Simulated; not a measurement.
The numbers below are computed, except where a source is named.
Correlation energies from several functionals, in hartree. Species: Li [He] 2s1; As [Ar] 3d10 4s2 4p3; Mt4+ [Rn] 5f14 6d5; Yb47+ [Ar] 3d5. Level of theory: non-relativistic Kohn-Sham, PBE, spin-polarised, spherical densities, point nucleus (a radial shooting solver on a logarithmic mesh with Libxc functionals). Every spin shell is full or empty, so the densities are truly spherical. Functionals are evaluated on that one density, not self-consistently.

\begin{tabular}{lrrrr}
functional & Li & As & Mt4+ & Yb47+ \\ \hline
PW92 & -0.15072 & -2.9270 & -11.601 & -2.8748 \\
VWN5 & -0.15140 & -2.9411 & -11.646 & -2.8842 \\
PZ & -0.15009 & -2.9214 & -11.612 & -2.8672 \\
Wigner & -0.10418 & -1.6709 & -5.6431 & -1.1937 \\
Chachiyo & -0.14757 & -2.8820 & -11.485 & -2.8393 \\
PBE & -0.051003 & -1.5581 & -7.0154 & -1.2195 \\
PBEsol & -0.064390 & -1.7847 & -7.7940 & -1.4216 \\
LYP & -0.053766 & -1.5567 & -5.9026 & -1.2224 \\
P86 & -0.052195 & -1.7725 & -7.8343 & -1.6889 \\
AM05 & -0.13163 & -2.7020 & -11.013 & -2.6580 \\
TPSS & -0.049222 & -1.5608 & -7.0079 & -1.2247 \\
SCAN & -0.045993 & -1.5690 & -7.0544 & -1.2208 \\
r2SCAN & -0.046039 & -1.5802 & -7.0526 & -1.2324 \\
B95 & -0.054075 & -1.8590 & -8.8045 & -1.8165 \\
Tao-Mo & -0.034623 & -1.4861 & -6.8931 & -1.1674 \\
\end{tabular}

Timing: 4 timed runs behind this needed 0.15 to 0.49 s of wall time each, on one thread (processor not recorded).
